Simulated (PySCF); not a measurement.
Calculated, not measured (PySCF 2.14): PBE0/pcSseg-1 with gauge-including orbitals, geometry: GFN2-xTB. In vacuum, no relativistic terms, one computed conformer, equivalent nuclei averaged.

Chemical shifts δ = σref − σ; $^{1}$H, $^{13}$C against TMS, all at this level. Shifts are as computed. Against solution values, carbons near 30 ppm lie about +3 ppm off and those near 130 ppm about +5 ppm. Of 1211 compounds with measured shifts, 218 miss one by over three times the rms of a fit or turn the order of signals round; such compounds aren't used in these exercises. OH and NH positions are gas-phase values without hydrogen bonding to other molecules.

Task: Order these molecules by the shift of their most deshielded carbon, lowest δ first.
A. O=CO[C@@H]1CC[C@@H]2C[C@@H]2C1
B. CC(=O)OC=C1CC(C)C1
C. COC(=O)[C@@H]1CC=CCC1
D. C=C(C#CC)COCOC
E. CC(C)O[C@@H]1CC=CC1=O

Result: D (135.0 ppm, fully substituted alkene carbon), A (165.3 ppm, ester carbonyl carbon), B (171.6 ppm, ester carbonyl carbon), C (182.6 ppm, ester carbonyl carbon), E (215.2 ppm, ketone carbonyl carbon).

Task: Order these molecules by the shift of their most shielded carbon, lowest δ first.
A. COC(=O)[C@@H]1CC=CCC1
B. C=C(C#CC)COCOC
C. CC(=O)OC=C1CC(C)C1
D. O=CO[C@@H]1CC[C@@H]2C[C@@H]2C1
E. OC(C(F)(F)F)C(F)(F)F

Result: B (5.6 ppm, propargylic methyl carbon), D (11.4 ppm, three-membered-ring carbon), C (23.2 ppm, methyl carbon α to a carbonyl), A (29.2 ppm, allylic sp3 CH2), E (77.2 ppm, sp3 CH bonded to O).

Task: How many $^{13}$C and $^{1}$H signals does each give (equivalence by symmetry and fast rotation, but not about amide C–N or C=N bonds)? `OC(C(F)(F)F)C(F)(F)F`, `O=CO[C@@H]1CC[C@@H]2C[C@@H]2C1`, `COC(=O)[C@@H]1CC=CCC1`, `CC(C)O[C@@H]1CC=CC1=O`, `CC(=O)OC=C1CC(C)C1`, `C=C(C#CC)COCOC`

Result: OC(C(F)(F)F)C(F)(F)F: 2 C, 2 H; O=CO[C@@H]1CC[C@@H]2C[C@@H]2C1: 8 C, 12 H; COC(=O)[C@@H]1CC=CCC1: 8 C, 10 H; CC(C)O[C@@H]1CC=CC1=O: 8 C, 8 H; CC(=O)OC=C1CC(C)C1: 8 C, 8 H; C=C(C#CC)COCOC: 8 C, 6 H.

Run times: 6 timed runs behind this (PBE0/pcSseg-1 NMR shielding; inputs of 12 to 22 atoms) took 21 s to 2.1 min of wall time each (median 55 s), on one thread of various Arm Neoverse and Intel Xeon processors (where recorded). Some hosts were shared, so the times are rough.
